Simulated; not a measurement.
Born–Oppenheimer molecular dynamics of CH10AlNSi2 (15 atoms, charge 0, multiplicity 1). It starts from a relaxed structure.

All numbers below come from RKS PBE-D4/6-31G.

```json
{
 "ensemble": "NVT, Langevin thermostat",
 "time step": "0.5 fs",
 "steps asked": "100",
 "set temperature": "500 K",
 "friction": "0.05 /fs",
 "seed": "463067"
}
```

First frame:

```xyz
15
Properties=species:S:1:pos:R:3
N -2.583 0.152 0.515
Al -1.934 -0.958 -0.757
Si 0.501 -1.041 -1.147
C 1.602 -0.421 0.329
Si 1.358 1.436 0.754
H -3.576 0.236 0.734
H -2.010 0.774 1.087
H -3.047 -1.829 -1.545
H 0.868 -0.209 -2.371
H 0.925 -2.464 -1.493
H 1.381 -1.027 1.226
H 2.662 -0.591 0.067
H 2.349 1.911 1.800
H -0.034 1.679 1.311
H 1.515 2.301 -0.480
```

What does the run give?

The run went to its last step.

```yaml
steps_done: 100
time_covered: 50 fs
mean_temperature_over_the_second_half: 529 K
spread_of_the_potential_energy_over_the_second_half: 5.8 meV per atom
mean_potential_energy_of_the_second_half_above_the_start: 48.0 meV per atom
```

A run of 0.05 ps of so small a system gives no equilibrium averages. Limits of this set-up: no polarisation functions.

What happens to the structure?

The same pairs are bonded in the first frame and the last. Pairs count as bonded within 1.25 times the sum of covalent radii (0.12 Å more for H–H). Another seed would give other details.

How do temperature and energy run in time?


```
time (fs)  T (K)  potential energy less start (eV)
        0    467                             0.000
      1.5    457                             0.151
        3    363                             0.329
      4.5    324                             0.355
        6    308                             0.404
      7.5    350                             0.456
        9    363                             0.452
     10.5    363                             0.588
       12    299                             0.679
     13.5    380                             0.651
       15    410                             0.566
     16.5    394                             0.528
       18    423                             0.427
     19.5    377                             0.480
       21    464                             0.514
     22.5    419                             0.544
       24    479                             0.547
     25.5    379                             0.670
       27    472                             0.612
     28.5    518                             0.683
       30    420                             0.888
     31.5    422                             0.899
       33    530                             0.728
     34.5    563                             0.719
       36    598                             0.762
     37.5    531                             0.627
       39    454                             0.701
     40.5    372                             0.827
       42    466                             0.766
     43.5    588                             0.684
       45    639                             0.683
     46.5    693                             0.623
       48    743                             0.622
     49.5    619                             0.751
```

Time of the run: 8 min on 1 thread of Arm Neoverse V1 (shared host), peak memory 0.14 GiB.
